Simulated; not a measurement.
A set of 12 reactions (ligand exchange), with CCSD(T)/CBS values in kJ/mol:

| reaction | ΔE |
| --- | --- |
| `C=C(C)BC` + `[SiH3]S` → `CBS[SiH3]` + `C=CC` | -71.1 |
| `[O]=[Ta]([OH])([OH])[OH]` + H–F → `[O]=[Ta]([OH])([OH])[F]` + H₂O | -72.2 |
| `[BH2][AlH][O]C` + `B[SiH2]O` → `BO[SiH2]B` + `C[O][AlH2]` | -175.0 |
| `[SiH3][NH][GeH3]` + `OCO` → `OCO[SiH3]` + `[NH2][GeH3]` | -18.5 |
| `C=C(F)[SiH2][SeH]` + NH₃ → `N[SiH2][SeH]` + `C=CF` | -56.1 |
| `C#[C][Zr]([Cl])([Cl])[Cl]` + NH₃ → `[NH2][Zr]([Cl])([Cl])[Cl]` + `C#C` | -44.8 |
| `[CH3][SnH2][GaH2]` + `[SiH3]N[SiH3]` → `[SiH3][N]([SiH3])[GaH2]` + `[CH3][SnH3]` | -14.6 |
| `CC(O)[O][AlH2]` + `N[SiH2][GeH3]` → `[AlH2][NH][SiH2][GeH3]` + `CC(O)O` | 23.8 |
| `[CH3][W](=[O])(=[O])[OH]` + H–F → `[O]=[W](=[O])([OH])[F]` + CH₄ | -121.4 |
| `C[SiH](C)[SnH3]` + HCl → `C[SiH](Cl)[SnH3]` + CH₄ | -104.9 |
| `[SiH3][Ga]1[CH2][CH2]1` + `O[SiH](F)[SiH3]` → `F[SiH]([SiH3])O[SiH3]` + `[CH2]1[CH2][GaH]1` | -27.1 |
| `C[O][Sn]([OH])([F])[F]` + HCl → `C[O][Sn]([OH])([F])[Cl]` + H–F | -41.5 |

Calculated with an electronic-structure code (gas phase, PBE0-D4/def2-TZVP geometries, no zero-point term in ΔE). CBS: MP2 limit from def2 TZ/QZ plus the TZ coupled-cluster correction, frozen cores. This one scheme is used for every species. Functionals use def2-TZVPP. Elements past krypton have def2 core potentials. For Ga, Ge, Se, Sn, Ta, W, Zr outer-core shells are correlated without core-valence functions, which leaves a few kJ/mol of doubt a bond. Scalar relativity is left out up to krypton. Each species was taken in one conformer, which may not be the lowest.

(1) Give the mean, mean absolute and largest difference (level minus CCSD(T)/CBS, kJ/mol) for: r2SCAN-D4, PBE0-D4, ωB97M-V, PBE, r2SCAN, PBE0, HF/def2-TZVPP, MP2/def2-TZVPP, SCS-MP2/def2-TZVPP, CCSD(T)/def2-TZVPP, HF/def2-QZVPP, MP2/def2-QZVPP, MP2/CBS(def2), CCSD/CBS(def2). (An estimate is asked.)

The largest T1 diagnostic in the set is 0.023, for `[CH3][W](=[O])(=[O])[OH]` (customary mark 0.02).

CCSD(T)/CBS is a level of theory with its own doubt, and the functionals carry their triple-zeta basis error, so these figures describe this set and don't rank the functionals.

Results:

(1) Computed: 
```csv
level,mean,mean absolute,largest
r2SCAN-D4,-2.3,5.5,-25.2
PBE0-D4,1.0,4.4,15.3
ωB97M-V,-2.4,4.1,-14.6
PBE,3.1,8.7,38.2
r2SCAN,-2.4,5.9,-26.2
PBE0,0.8,5.0,14.6
HF/def2-TZVPP,-8.0,11.9,-40.4
MP2/def2-TZVPP,-3.1,4.6,-20.2
SCS-MP2/def2-TZVPP,-3.7,5.4,-23.4
CCSD(T)/def2-TZVPP,-0.7,2.6,-6.9
HF/def2-QZVPP,-8.4,12.7,-43.9
MP2/def2-QZVPP,-2.8,4.1,-17.6
MP2/CBS(def2),-2.4,3.6,-13.6
CCSD/CBS(def2),-1.0,2.2,-10.6
```

Wall times of runs on species here (2 to 14 atoms): PBE0-D4/def2-TZVPP single point (43 runs), 0.15 to 17 s each on 2 to 4 threads, plus one NVIDIA H100 GPU for 2 of the runs; B97M-V/def2-TZVPP single point (37 runs), 0.45 to 27 s each on 2 to 4 threads; MP2/def2-QZVPP single point (35 runs), 3.3 to 53 s each on 2 to 4 threads, plus one NVIDIA H100 GPU for 3 of the runs; PBE0-D4/def2-TZVP vibrational analysis (37 runs), 0.8 s to 5.7 min each on 2 to 4 threads, plus one NVIDIA H100 GPU for one of the runs. They ran on various AMD EPYC, Arm Neoverse and Intel Xeon processors (where recorded). Some hosts and some GPUs were shared with other jobs. The program was a development build.
